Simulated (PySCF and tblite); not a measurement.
Results of a calculation; reference values are marked as such.
C₈H₁₃FO₂, numbered as in [CH3:1][O:2][C@H:3]1[CH2:4][C@@:5]2([CH2:6][F:7])[CH2:8][CH2:9][C@@H:10]1[O:11]2.

Level: B3LYP-D3(BJ)/def2-SVP (IEF-PCM, acetonitrile)//GFN2-xTB, thermal terms from GFN2-xTB, symmetry numbers and mirror pairs counted. Conformers within 2.5 kcal/mol (GFN2-xTB free energy) were kept, 4 at most. Codes: tblite and PySCF.

Torsions listed: C1–O2–C3–C4, O11–C5–C6–F7. The 5-ring runs over atoms 3–4–5–11–10. The 5-ring runs over atoms 5–8–9–10–11.

```csv
conformer,shape,symmetry,E(GFN2) kcal/mol
1,"5-ring envelope (ring torsions 33, -56, 57, -36, 1°); 5-ring envelope (ring torsions 2, 33, -55, 56, -35°); 79°, 77°",C1,1.21
2,"5-ring envelope (ring torsions 33, -57, 58, -36, 1°); 5-ring envelope (ring torsions 2, 33, -55, 56, -35°); 78°, 178°",C1,0.22
3,"5-ring envelope (ring torsions 32, -56, 57, -36, 2°); 5-ring envelope (ring torsions 2, 32, -55, 56, -36°); 171°, 77°",C1,0.95
4,"5-ring envelope (ring torsions 32, -56, 58, -37, 2°); 5-ring envelope (ring torsions 3, 32, -55, 56, -36°); 171°, 180°",C1,0.00
```

Question: Which of these conformers is the most populated at 298.15 K, and with what share?

Answer: Conformer 3, about 44 %. The lead over the next is within the error of the method.

Question: Give the DFT energies and free energies relative to the lowest, and all weights.

Answer: 
```json
{"conformer": "1", "shape": "5-ring envelope (ring torsions 33, -56, 57, -36, 1°); 5-ring envelope (ring torsions 2, 33, -55, 56, -35°); 79°, 77°", "E(DFT) kcal/mol": "0.21", "G(298.15 K) kcal/mol": "0.18", "weight %": "32.6"}
{"conformer": "2", "shape": "5-ring envelope (ring torsions 33, -57, 58, -36, 1°); 5-ring envelope (ring torsions 2, 33, -55, 56, -35°); 78°, 178°", "E(DFT) kcal/mol": "0.98", "G(298.15 K) kcal/mol": "0.90", "weight %": "9.6"}
{"conformer": "3", "shape": "5-ring envelope (ring torsions 32, -56, 57, -36, 2°); 5-ring envelope (ring torsions 2, 32, -55, 56, -36°); 171°, 77°", "E(DFT) kcal/mol": "0.00", "G(298.15 K) kcal/mol": "0.00", "weight %": "44.1"}
{"conformer": "4", "shape": "5-ring envelope (ring torsions 32, -56, 58, -37, 2°); 5-ring envelope (ring torsions 3, 32, -55, 56, -36°); 171°, 180°", "E(DFT) kcal/mol": "0.74", "G(298.15 K) kcal/mol": "0.69", "weight %": "13.7"}
```

Question: How does its share change from 250 K to 350 K?

Answer: From 48 % to 41 %; the mixing entropy goes from 2.32 to 2.51 cal/(mol K).

The cap on conformers cut off some of the population, so the set may be incomplete.


Conformer gaps in def2-SVP on xTB geometries can be 2 kcal/mol too large for S=O, P=O and other polar bonds.

Time and hardware: the run behind this (24 atoms in its input) took 7.9 min of wall time on one thread of Arm Neoverse V1. The host was shared with other jobs, which can slow a run.
